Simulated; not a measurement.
The gradient vanishes at this geometry of C2H4Si (point group Cs).

```xyz
7

C     -0.6881    -0.4927     0.0315
C     -0.0760     0.9585    -0.0498
Si     1.1553    -0.1776     0.0000
H     -1.2132    -0.8748    -0.8546
H     -1.1986    -0.7793     0.9611
H     -0.5733     1.9226    -0.0966
H      2.5939    -0.5567     0.0083
```
Charge 0, spin multiplicity 1.

Q: Minimum or saddle, according to PBE/def2-TZVP, restricted?

A: First-order saddle, 211i cm⁻¹. Modes (cm⁻¹): 211i, 505, 591, 612, 814, 824, 947, 1005, 1011, 1124, 1441, 2189, 2970, 3026, 3174. The lowest imaginary mode moves mainly H7. Stepping along it and relaxing lowers the energy by 112.5 kJ/mol: it rearranges (lost C1–Si3), and the point group is then Cs (minimum). Another start of this set ends 49.7 kJ/mol lower than the final point (C#C[SiH3]; C3v).
